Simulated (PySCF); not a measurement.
1-vinylimidazole, C5H6N2.
Numbering: `[CH2:1]=[CH:2][n:3]1[cH:4][cH:5][n:6][cH:7]1` (hydrogens: H8, H9 on C1; H10 on C2; H11 on C4; H12 on C5; H13 on C7)

Structure used (PBE0-D3(BJ)/def2-SVP), in Å, numbered top down from 1:
```xyz
13
C5H6N2 angstrom
C      2.1253    0.2669    0.1318
C      1.1909   -0.6705    0.2959
N     -0.1820   -0.5120    0.0983
C     -0.8798    0.6091   -0.2989
C     -2.1952    0.2254   -0.3377
N     -2.3281   -1.0907    0.0211
C     -1.1177   -1.5015    0.2742
H      3.1714    0.0222    0.3173
H      1.8923    1.2851   -0.1850
H      1.4554   -1.6825    0.6139
H     -0.3907    1.5546   -0.5129
H     -3.0565    0.8357   -0.6076
H     -0.8277   -2.5040    0.5919
```

Level: wB97X-D/def2-SVPD in PySCF, non-relativistic, on one gas-phase PBE0-D3(BJ)/def2-SVP geometry that isn't relaxed in the solvent. The solvent is an IEF-PCM continuum (Bondi radii, 1.10 Å for H, scaled by 1.2). Specific hydrogen bonds and non-electrostatic terms are outside this model.

Gas phase at wB97X-D/def2-SVPD: HOMO -8.65 eV, LUMO 0.89 eV, dipole 3.20 D.

Q: What does the continuum do to the energy, the frontier levels and the dipole at wB97X-D/def2-SVPD in cyclohexane and acetone?

A: 
| solvent | ε | E(solvent) − E(gas) (kJ/mol) | polarisation term (kJ/mol) | distortion of the solute (kJ/mol) | HOMO (eV) | LUMO (eV) | dipole (D) |
| --- | --- | --- | --- | --- | --- | --- | --- |
| cyclohexane | 2.017 | -11.81 | -12.78 | 0.97 | -8.62 | 0.97 | 3.67 |
| acetone | 20.49 | -30.20 | -36.71 | 6.51 | -8.63 | 1.03 | 4.42 |

The polarisation term is half the interaction of the solute with the surface charges that it induces; the rest is the cost of distorting the solute's density. The sum is the electrostatic part of solvation alone. From cyclohexane to acetone the lowering changes by a factor 2.56, Onsager's factor (ε − 1)/(2ε + 1) by 2.30 and ε itself by 10.2.

Q: Which radius a makes the point-dipole formula ΔE = −[(ε − 1)/(2ε + 1)]·μ²/a³ give the value in acetone, with the gas-phase dipole?

A: μ = 1.258 au and |ΔE| = 0.01150 Eh give a = 2.12 Å; the farthest nucleus lies 3.28 Å from the centroid of the nuclei, so such a sphere wouldn't even hold the nuclei. The formula assumes a rigid point dipole at the centre of a sphere.

Q: Give the dipole vector in the frame of the coordinates (D, pointing from negative to positive charge), gas and acetone.

A: Gas (3.10, 0.78, 0.13), solvent (4.29, 1.07, 0.18). Its length changes by +38 % and its direction by less than 1°.

Q: How does the static polarisability (wB97X-D/def2-SVPD, frozen core, with the continuum's full static response) change?

A: 
```tsv
medium	isotropic (au)	principal values (au)	⟨r²⟩ of the electrons (bohr²)
gas	73.9	45.4, 73.2, 102.9	709.7
cyclohexane	83.8	50.5, 83.1, 117.7	709.7
acetone	100.7	61.7, 99.8, 140.6	709.7
```

The isotropic value in acetone is 1.36 times the gas-phase one; no cavity-field correction is applied. ⟨r²⟩ is taken about the centre of nuclear charge.

wB97X-D is run here without its empirical dispersion term; that term would change no orbital, density or response property at a fixed geometry.

Time and hardware: 3 timed runs behind this (TDDFT wB97X-D/def2-SVPD; inputs of 13 atoms) took 38 to 46 s of wall time each, on one thread (processor not recorded).
